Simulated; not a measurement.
Reactions of CH3BFN, SMILES `BN=CF`.

Program: an electronic-structure code. Geometries: PBE0-D4/def2-TZVP. ΔE: electronic, gas phase. CCSD(T)/CBS is the MP2 limit (def2-TZVPP, def2-QZVPP) plus CCSD(T) − MP2 in def2-TZVPP, frozen cores. This one scheme is used for every species. Functionals use def2-TZVPP. One conformer a species, not always the lowest.

```csv
reaction,HF/CBS(def2) (kJ/mol),ωB97X-V (kJ/mol),PBE-D4 (kJ/mol),CCSD(T)/CBS(def2) (kJ/mol)
`BN=CF` + `B1N[SiH2]1` → `BN1B[SiH2]1` + `N=CF`,4,23,41,21
`BN=CF` + `COCN` → `BNCOC` + `N=CF`,-40,-32,-20,-36
`BN=CF` + `OCO` → `BOCO` + `N=CF`,-40,-28,-12,-29
`BN=CF` + BH₃ → `BB` + `N=CF`,108,107,110,110
`BN=CF` + `BNCC` → `BN(B)CC` + `N=CF`,3,14,33,9
`BN=CF` + `N=C(O)[SiH3]` → `B/N=C(/O)[SiH3]` + `N=CF`,4,4,3,2
`BN=CF` + CH₃SH → `BN=CSC` + H–F,-2,-26,-43,-46
`BN=CF` + H₂O → `BN=CO` + H–F,-17,-21,-24,-25
```

Largest T1 diagnostic: 0.015, for `BN=CO`.

Wall times of runs on species here: PBE0-D4/def2-TZVP vibrational analysis (15 runs), 0.8 s to 2.9 min each. They ran on 2 to 4 threads of various AMD EPYC, Arm Neoverse and Intel Xeon processors (where recorded). Some shared hosts; development build.
